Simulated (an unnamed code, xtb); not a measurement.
**Two structures of CF2Si**

Structure X is a triplet given by its coordinates and structure Y is `FC(F)=[Si]`, a singlet. Both are isolated molecules in the gas phase, relaxed with B3LYP-D3(BJ)/def2-SVP.

X (Å):

```xyz
4

C     1.0041   -0.4137   -0.7953
F     0.0242    1.6911    1.2157
F    -1.7417    0.9133   -0.4288
Si   -0.1599    0.8280   -0.1327
```

Close contacts (Å): C1–Si4 1.83, F2–Si4 1.61, F3–Si4 1.61.

Y (Å):

```yaml
atoms:
  - { symbol: C, position_ang: [-2.2987, -0.4049, 1.9258] }
  - { symbol: F, position_ang: [-2.2510, -1.5397, 2.6177] }
  - { symbol: F, position_ang: [-1.7339, -0.5748, 0.7339] }
  - { symbol: Si, position_ang: [-3.0142, 1.1192, 2.5102] }
```

**Question.** Which of the two would you expect CCSD(T)/def2-TZVPP electronic energies to favour?

**Answer.** Structure X; the calculation gives E(Y) − E(X) = +19.0 kcal/mol.

How the difference moves with the method:

| level | geometry | E(Y) − E(X) (kcal/mol) | departure from the last row (kcal/mol) | job, with rough time for the two |
| --- | --- | --- | --- | --- |
| B3LYP-D3(BJ)/def2-SVP | B3LYP-D3(BJ)/def2-SVP | +2.9 | −16.1 | optimisation, 25 s |
| HF/def2-TZVPP | B3LYP-D3(BJ)/def2-SVP | +44.6 | +25.6 | part of the CCSD(T) run |
| MP2/def2-TZVPP | B3LYP-D3(BJ)/def2-SVP | +17.0 | −1.9 | part of the CCSD(T) run |
| CCSD(T)/def2-TZVPP | B3LYP-D3(BJ)/def2-SVP | +19.0 |  | single point, 2.2 min |

The levels shown agree on the order. The largest departure from CCSD(T)/def2-TZVPP is that of HF/def2-TZVPP, 25.6 kcal/mol. Levels run at GFN2-xTB geometries aren't shown. The triplet state of X needn't be its ground state.

With harmonic frequencies from B3LYP-D3(BJ)/def2-SVP (ideal gas, rigid rotor, one conformer each, 400 K, 1 atm): the zero-point term adds +1.7 kcal/mol; ΔH is +20.1 and ΔG +22.9 kcal/mol.

Open shells are spin-unrestricted. The correlated steps freeze 8 core orbitals. ΔG holds the spin degeneracy. Codes used: unnamed code; the last row on 1 thread of Intel(R) Xeon(R) Platinum 8488C (Sapphire Rapids) on a shared host.

Run times: on one thread of Intel Xeon Platinum 8488C (Sapphire Rapids). The machines were shared, so the times are rough. The unnamed code was a development build.
